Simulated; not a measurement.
# Molecular dynamics of CH10O3Si

Input:

```yaml
crystal:
  periodic: [false, false, false]
  atoms:
    - { symbol: Si, position_ang: [-1.197, 0.8856, 0.4647] }
    - { symbol: O, position_ang: [-0.056, -0.3434, -0.7389] }
    - { symbol: C, position_ang: [0.3819, 0.2112, -1.938] }
    - { symbol: H, position_ang: [-2.3618, 0.0122, 0.6357] }
    - { symbol: H, position_ang: [-1.7128, 1.7107, -0.6706] }
    - { symbol: H, position_ang: [-0.2302, 1.8252, 1.0231] }
    - { symbol: H, position_ang: [0.7234, -0.5694, 1.68] }
    - { symbol: O, position_ang: [-0.4359, -0.1942, 2.0569] }
    - { symbol: H, position_ang: [0.9293, -0.6727, 0.0019] }
    - { symbol: O, position_ang: [1.6978, -0.9874, 0.9697] }
    - { symbol: H, position_ang: [1.0159, 1.0858, -1.773] }
    - { symbol: H, position_ang: [0.951, -0.5408, -2.4919] }
    - { symbol: H, position_ang: [-0.48, 0.5121, -2.5343] }
    - { symbol: H, position_ang: [-0.9064, -0.9906, 2.3002] }
    - { symbol: H, position_ang: [1.6808, -1.9443, 1.0144] }
magnetization:
  spin_polarized: true
basis:
  gaussian: { orbitals: STO-3G }
hamiltonian:
  xc: hf
md:
  timestep: 0.5
  n_steps: 150
  ensemble: nve
  temperature: 300.0
  initial_velocities: maxwell_boltzmann
  seed: 948912
```

Run as:

```bash
$ dft run input.yaml --threads 1 --pin off --max-ram 2048MiB --backend cpu --events-out ev --progress --plain --runs-dir out
```

It starts from a rough guess of a transition structure, not a stationary point.

Output, in part (one step line in 2, the closing report, with atoms numbered from 0):

```
md step     0: t =     0.00 fs  T =   300.0 K  F+E_penalty+E_count = -14971.47651773 eV  E_kin = 0.504114 eV  conserved = -14970.97240373 eV  (36 SCF iters)
md step     2: t =     1.00 fs  T =   388.3 K  F+E_penalty+E_count = -14971.62599140 eV  E_kin = 0.652487 eV  conserved = -14970.97350415 eV  (28 SCF iters)
md step     4: t =     2.00 fs  T =   547.6 K  F+E_penalty+E_count = -14971.89491737 eV  E_kin = 0.920172 eV  conserved = -14970.97474539 eV  (27 SCF iters)
md step     6: t =     3.00 fs  T =   739.1 K  F+E_penalty+E_count = -14972.21720966 eV  E_kin = 1.241911 eV  conserved = -14970.97529886 eV  (28 SCF iters)
md step     8: t =     4.00 fs  T =   946.3 K  F+E_penalty+E_count = -14972.56894564 eV  E_kin = 1.590071 eV  conserved = -14970.97887491 eV  (27 SCF iters)
md step    10: t =     5.00 fs  T =  1091.4 K  F+E_penalty+E_count = -14972.81777785 eV  E_kin = 1.834001 eV  conserved = -14970.98377681 eV  (28 SCF iters)
md step    12: t =     6.00 fs  T =  1057.3 K  F+E_penalty+E_count = -14972.76578705 eV  E_kin = 1.776689 eV  conserved = -14970.98909851 eV  (28 SCF iters)
md step    14: t =     7.00 fs  T =   890.6 K  F+E_penalty+E_count = -14972.46337678 eV  E_kin = 1.496582 eV  conserved = -14970.96679466 eV  (27 SCF iters)
md step    16: t =     8.00 fs  T =  1153.3 K  F+E_penalty+E_count = -14972.92198332 eV  E_kin = 1.938042 eV  conserved = -14970.98394123 eV  (26 SCF iters)
md step    18: t =     9.00 fs  T =  1431.5 K  F+E_penalty+E_count = -14973.39745778 eV  E_kin = 2.405513 eV  conserved = -14970.99194460 eV  (27 SCF iters)
md step    20: t =    10.00 fs  T =  1309.3 K  F+E_penalty+E_count = -14973.18112944 eV  E_kin = 2.200193 eV  conserved = -14970.98093625 eV  (27 SCF iters)
md step    22: t =    11.00 fs  T =  1054.5 K  F+E_penalty+E_count = -14972.74458108 eV  E_kin = 1.771891 eV  conserved = -14970.97269046 eV  (27 SCF iters)
md step    24: t =    12.00 fs  T =   953.1 K  F+E_penalty+E_count = -14972.57210168 eV  E_kin = 1.601512 eV  conserved = -14970.97059005 eV  (28 SCF iters)
md step    26: t =    13.00 fs  T =  1085.4 K  F+E_penalty+E_count = -14972.79852029 eV  E_kin = 1.823859 eV  conserved = -14970.97466105 eV  (28 SCF iters)
md step    28: t =    14.00 fs  T =  1313.3 K  F+E_penalty+E_count = -14973.18796156 eV  E_kin = 2.206833 eV  conserved = -14970.98112900 eV  (26 SCF iters)
md step    30: t =    15.00 fs  T =  1423.2 K  F+E_penalty+E_count = -14973.37703301 eV  E_kin = 2.391594 eV  conserved = -14970.98543886 eV  (26 SCF iters)
md step    32: t =    16.00 fs  T =  1276.6 K  F+E_penalty+E_count = -14973.13418721 eV  E_kin = 2.145208 eV  conserved = -14970.98897926 eV  (24 SCF iters)
md step    34: t =    17.00 fs  T =   940.3 K  F+E_penalty+E_count = -14972.54772715 eV  E_kin = 1.580100 eV  conserved = -14970.96762754 eV  (25 SCF iters)
md step    36: t =    18.00 fs  T =  1008.9 K  F+E_penalty+E_count = -14972.67509291 eV  E_kin = 1.695257 eV  conserved = -14970.97983580 eV  (25 SCF iters)
md step    38: t =    19.00 fs  T =  1202.9 K  F+E_penalty+E_count = -14973.01064060 eV  E_kin = 2.021333 eV  conserved = -14970.98930798 eV  (25 SCF iters)
md step    40: t =    20.00 fs  T =  1102.3 K  F+E_penalty+E_count = -14972.83206888 eV  E_kin = 1.852295 eV  conserved = -14970.97977403 eV  (25 SCF iters)
md step    42: t =    21.00 fs  T =   895.8 K  F+E_penalty+E_count = -14972.48290782 eV  E_kin = 1.505204 eV  conserved = -14970.97770362 eV  (25 SCF iters)
md step    44: t =    22.00 fs  T =   669.8 K  F+E_penalty+E_count = -14972.10219454 eV  E_kin = 1.125508 eV  conserved = -14970.97668607 eV  (25 SCF iters)
md step    46: t =    23.00 fs  T =   484.6 K  F+E_penalty+E_count = -14971.78560767 eV  E_kin = 0.814290 eV  conserved = -14970.97131786 eV  (25 SCF iters)
md step    48: t =    24.00 fs  T =   508.3 K  F+E_penalty+E_count = -14971.82469940 eV  E_kin = 0.854170 eV  conserved = -14970.97052909 eV  (25 SCF iters)
md step    50: t =    25.00 fs  T =   766.2 K  F+E_penalty+E_count = -14972.26369814 eV  E_kin = 1.287499 eV  conserved = -14970.97619913 eV  (25 SCF iters)
md step    52: t =    26.00 fs  T =  1060.2 K  F+E_penalty+E_count = -14972.76705068 eV  E_kin = 1.781616 eV  conserved = -14970.98543438 eV  (26 SCF iters)
md step    54: t =    27.00 fs  T =  1106.8 K  F+E_penalty+E_count = -14972.84898109 eV  E_kin = 1.859798 eV  conserved = -14970.98918308 eV  (25 SCF iters)
md step    56: t =    28.00 fs  T =   973.5 K  F+E_penalty+E_count = -14972.60301100 eV  E_kin = 1.635804 eV  conserved = -14970.96720658 eV  (25 SCF iters)
md step    58: t =    29.00 fs  T =  1193.0 K  F+E_penalty+E_count = -14972.99157093 eV  E_kin = 2.004642 eV  conserved = -14970.98692856 eV  (24 SCF iters)
md step    60: t =    30.00 fs  T =  1322.1 K  F+E_penalty+E_count = -14973.20946315 eV  E_kin = 2.221650 eV  conserved = -14970.98781283 eV  (24 SCF iters)
md step    62: t =    31.00 fs  T =  1187.1 K  F+E_penalty+E_count = -14972.97063373 eV  E_kin = 1.994716 eV  conserved = -14970.97591768 eV  (25 SCF iters)
md step    64: t =    32.00 fs  T =  1092.8 K  F+E_penalty+E_count = -14972.81291812 eV  E_kin = 1.836345 eV  conserved = -14970.97657274 eV  (25 SCF iters)
md step    66: t =    33.00 fs  T =  1033.7 K  F+E_penalty+E_count = -14972.71679403 eV  E_kin = 1.736931 eV  conserved = -14970.97986260 eV  (25 SCF iters)
md step    68: t =    34.00 fs  T =   905.8 K  F+E_penalty+E_count = -14972.49834404 eV  E_kin = 1.522036 eV  conserved = -14970.97630845 eV  (26 SCF iters)
md step    70: t =    35.00 fs  T =   805.0 K  F+E_penalty+E_count = -14972.32570090 eV  E_kin = 1.352665 eV  conserved = -14970.97303575 eV  (27 SCF iters)
md step    72: t =    36.00 fs  T =   837.9 K  F+E_penalty+E_count = -14972.38280534 eV  E_kin = 1.407944 eV  conserved = -14970.97486149 eV  (27 SCF iters)
md step    74: t =    37.00 fs  T =   950.4 K  F+E_penalty+E_count = -14972.57612413 eV  E_kin = 1.597057 eV  conserved = -14970.97906746 eV  (27 SCF iters)
md step    76: t =    38.00 fs  T =  1033.2 K  F+E_penalty+E_count = -14972.71283926 eV  E_kin = 1.736206 eV  conserved = -14970.97663313 eV  (28 SCF iters)
md step    78: t =    39.00 fs  T =  1171.3 K  F+E_penalty+E_count = -14972.94424134 eV  E_kin = 1.968168 eV  conserved = -14970.97607310 eV  (27 SCF iters)
md step    80: t =    40.00 fs  T =  1323.2 K  F+E_penalty+E_count = -14973.21905623 eV  E_kin = 2.223456 eV  conserved = -14970.99559982 eV  (27 SCF iters)
md step    82: t =    41.00 fs  T =  1110.9 K  F+E_penalty+E_count = -14972.84005423 eV  E_kin = 1.866770 eV  conserved = -14970.97328388 eV  (27 SCF iters)
md step    84: t =    42.00 fs  T =  1159.6 K  F+E_penalty+E_count = -14972.92419890 eV  E_kin = 1.948508 eV  conserved = -14970.97569109 eV  (27 SCF iters)
md step    86: t =    43.00 fs  T =  1454.4 K  F+E_penalty+E_count = -14973.43439153 eV  E_kin = 2.443916 eV  conserved = -14970.99047507 eV  (26 SCF iters)
md step    88: t =    44.00 fs  T =  1442.0 K  F+E_penalty+E_count = -14973.40367650 eV  E_kin = 2.423184 eV  conserved = -14970.98049293 eV  (27 SCF iters)
md step    90: t =    45.00 fs  T =  1273.9 K  F+E_penalty+E_count = -14973.11870957 eV  E_kin = 2.140573 eV  conserved = -14970.97813646 eV  (26 SCF iters)
md step    92: t =    46.00 fs  T =  1043.0 K  F+E_penalty+E_count = -14972.72824392 eV  E_kin = 1.752639 eV  conserved = -14970.97560510 eV  (27 SCF iters)
md step    94: t =    47.00 fs  T =   839.2 K  F+E_penalty+E_count = -14972.38295007 eV  E_kin = 1.410177 eV  conserved = -14970.97277355 eV  (26 SCF iters)
md step    96: t =    48.00 fs  T =   750.7 K  F+E_penalty+E_count = -14972.23513832 eV  E_kin = 1.261383 eV  conserved = -14970.97375562 eV  (27 SCF iters)
md step    98: t =    49.00 fs  T =   764.0 K  F+E_penalty+E_count = -14972.25693525 eV  E_kin = 1.283821 eV  conserved = -14970.97311460 eV  (27 SCF iters)
md step   100: t =    50.00 fs  T =   897.7 K  F+E_penalty+E_count = -14972.48085537 eV  E_kin = 1.508445 eV  conserved = -14970.97241003 eV  (26 SCF iters)
md step   102: t =    51.00 fs  T =  1145.6 K  F+E_penalty+E_count = -14972.90948060 eV  E_kin = 1.925057 eV  conserved = -14970.98442351 eV  (27 SCF iters)
md step   104: t =    52.00 fs  T =  1131.3 K  F+E_penalty+E_count = -14972.90426080 eV  E_kin = 1.900988 eV  conserved = -14971.00327283 eV  (25 SCF iters)
md step   106: t =    53.00 fs  T =   700.3 K  F+E_penalty+E_count = -14972.13188717 eV  E_kin = 1.176709 eV  conserved = -14970.95517857 eV  (43 SCF iters)
md step   108: t =    54.00 fs  T =   993.3 K  F+E_penalty+E_count = -14972.66262144 eV  E_kin = 1.669147 eV  conserved = -14970.99347458 eV  (25 SCF iters)
md step   110: t =    55.00 fs  T =  1257.0 K  F+E_penalty+E_count = -14973.10384697 eV  E_kin = 2.112224 eV  conserved = -14970.99162342 eV  (26 SCF iters)
md step   112: t =    56.00 fs  T =  1119.6 K  F+E_penalty+E_count = -14972.86108077 eV  E_kin = 1.881374 eV  conserved = -14970.97970712 eV  (26 SCF iters)
md step   114: t =    57.00 fs  T =   910.5 K  F+E_penalty+E_count = -14972.50532043 eV  E_kin = 1.530039 eV  conserved = -14970.97528151 eV  (27 SCF iters)
md step   116: t =    58.00 fs  T =   801.4 K  F+E_penalty+E_count = -14972.31836262 eV  E_kin = 1.346629 eV  conserved = -14970.97173344 eV  (27 SCF iters)
md step   118: t =    59.00 fs  T =   913.8 K  F+E_penalty+E_count = -14972.50751217 eV  E_kin = 1.535449 eV  conserved = -14970.97206351 eV  (28 SCF iters)
md step   120: t =    60.00 fs  T =  1213.2 K  F+E_penalty+E_count = -14973.02197224 eV  E_kin = 2.038573 eV  conserved = -14970.98339932 eV  (28 SCF iters)
md step   122: t =    61.00 fs  T =  1308.2 K  F+E_penalty+E_count = -14973.20005011 eV  E_kin = 2.198253 eV  conserved = -14971.00179699 eV  (26 SCF iters)
md step   124: t =    62.00 fs  T =   883.5 K  F+E_penalty+E_count = -14972.45095252 eV  E_kin = 1.484663 eV  conserved = -14970.96628949 eV  (26 SCF iters)
md step   126: t =    63.00 fs  T =   975.7 K  F+E_penalty+E_count = -14972.61640711 eV  E_kin = 1.639484 eV  conserved = -14970.97692331 eV  (25 SCF iters)
md step   128: t =    64.00 fs  T =  1361.2 K  F+E_penalty+E_count = -14973.28834475 eV  E_kin = 2.287302 eV  conserved = -14971.00104322 eV  (26 SCF iters)
md step   130: t =    65.00 fs  T =  1161.5 K  F+E_penalty+E_count = -14972.93442805 eV  E_kin = 1.951769 eV  conserved = -14970.98265893 eV  (26 SCF iters)
md step   132: t =    66.00 fs  T =   788.8 K  F+E_penalty+E_count = -14972.29639812 eV  E_kin = 1.325458 eV  conserved = -14970.97094026 eV  (27 SCF iters)
md step   134: t =    67.00 fs  T =   666.2 K  F+E_penalty+E_count = -14972.08781616 eV  E_kin = 1.119494 eV  conserved = -14970.96832207 eV  (27 SCF iters)
md step   136: t =    68.00 fs  T =   892.0 K  F+E_penalty+E_count = -14972.47369340 eV  E_kin = 1.498846 eV  conserved = -14970.97484743 eV  (26 SCF iters)
md step   138: t =    69.00 fs  T =  1219.7 K  F+E_penalty+E_count = -14973.04090039 eV  E_kin = 2.049640 eV  conserved = -14970.99126009 eV  (25 SCF iters)
md step   140: t =    70.00 fs  T =  1123.4 K  F+E_penalty+E_count = -14972.88844055 eV  E_kin = 1.887778 eV  conserved = -14971.00066227 eV  (24 SCF iters)
md step   142: t =    71.00 fs  T =   652.3 K  F+E_penalty+E_count = -14972.04850823 eV  E_kin = 1.096040 eV  conserved = -14970.95246868 eV  (24 SCF iters)
md step   144: t =    72.00 fs  T =   985.8 K  F+E_penalty+E_count = -14972.64846388 eV  E_kin = 1.656514 eV  conserved = -14970.99195035 eV  (24 SCF iters)
md step   146: t =    73.00 fs  T =  1273.3 K  F+E_penalty+E_count = -14973.13590725 eV  E_kin = 2.139588 eV  conserved = -14970.99631937 eV  (25 SCF iters)
md step   148: t =    74.00 fs  T =  1048.6 K  F+E_penalty+E_count = -14972.73820121 eV  E_kin = 1.762042 eV  conserved = -14970.97615904 eV  (26 SCF iters)
md step   150: t =    75.00 fs  T =   878.7 K  F+E_penalty+E_count = -14972.44552289 eV  E_kin = 1.476530 eV  conserved = -14970.96899246 eV  (53 SCF iters)
Total energy: -14972.44552289 eV, -550.2272242781 hartree
Atom 0 at    -1.239220     1.002538     0.297063 Å, force     0.026254     1.254807     0.561824 eV/Å
Atom 1 at    -0.113497    -0.010175    -0.454581 Å, force    -1.562955    -0.116865     4.968090 eV/Å
Atom 2 at     0.226917     0.024518    -1.730396 Å, force     1.258503     1.462950    -4.768975 eV/Å
Atom 3 at    -2.411419     0.264258     0.629328 Å, force     0.065484     0.098240     0.252405 eV/Å
Atom 4 at    -1.824446     2.029642    -0.591555 Å, force     0.918123    -1.303665    -0.131424 eV/Å
Atom 5 at    -0.624664     1.906809     1.248973 Å, force    -0.376789    -0.610581    -0.284614 eV/Å
Atom 6 at     0.623862    -0.919800     1.444277 Å, force    -5.502646     3.614069     2.462276 eV/Å
Atom 7 at    -0.391119    -0.422064     1.846038 Å, force     2.227857    -5.802357    -2.105049 eV/Å
Atom 8 at     1.894032    -0.911670     0.019711 Å, force    -0.234708     0.546174     2.518404 eV/Å
Atom 9 at     1.894686    -1.075204     1.035322 Å, force     0.988831    -2.159099    -3.511863 eV/Å
Atom 10 at     0.899133     0.893689    -1.945284 Å, force    -0.540749    -0.553419    -0.489722 eV/Å
Atom 11 at     0.800146    -0.874284    -1.972813 Å, force     0.068111    -0.222845    -0.366280 eV/Å
Atom 12 at    -0.639444     0.063330    -2.412679 Å, force     0.418489     0.078399    -0.322960 eV/Å
Atom 13 at    -1.038175    -1.264030     1.782786 Å, force     2.180817     2.769087     0.415799 eV/Å
Atom 14 at     2.030106    -2.072132     0.972280 Å, force     0.065379     0.945104     0.802089 eV/Å
Dipole moment:     0.536330    -0.698016    -0.387981 e Å
```

The run went to its last step. The conserved energy stayed within 2.1 meV per atom of its start (net change 0.23 meV per atom), so there is no drift, though single steps change it by up to 30 meV in the whole system, a sign of fast motions only just resolved. The system heated up, since it started high on the potential surface and ran downhill. A run of 0.075 ps of so small a system gives no equilibrium averages. The orbitals stay closed-shell, which can raise the energy where a bond breaks towards radicals; this wasn't checked here. Limits of this set-up: minimal basis.

The step under study would form Si1–O8, H7–O10, O2–H9 and break Si1–O2, H7–O8, H9–O10. These pairs go: Si1–O8 2.07 → 2.27 Å, H7–O10 1.28 → 1.34 Å, O2–H9 1.28 → 2.25 Å, Si1–O2 2.06 → 1.69 Å, H7–O8 1.28 → 1.20 Å, H9–O10 1.28 → 1.03 Å. In the last frame they stand as before the step (other bonds may differ from the relaxed reactants and products). These pairs come and go: their bonding changes 18 times, last at 72 of 75 fs, so the outcome isn't settled. It ends as CH6OSi + H2O + H2O. Pairs count as bonded within 1.25 times the sum of covalent radii (0.12 Å more for H–H).

Last frame:

```xyz
15
Properties=species:S:1:pos:R:3
Si -1.239 1.002 0.297
O -0.114 -0.010 -0.455
C 0.227 0.025 -1.730
H -2.411 0.264 0.629
H -1.824 2.030 -0.592
H -0.625 1.907 1.249
H 0.624 -0.920 1.444
O -0.391 -0.422 1.846
H 1.894 -0.912 0.020
O 1.895 -1.075 1.035
H 0.899 0.894 -1.945
H 0.800 -0.874 -1.973
H -0.639 0.063 -2.413
H -1.038 -1.264 1.783
H 2.030 -2.072 0.972
```

Time of the run: 2.7 min on 1 CPU thread of a shared host.
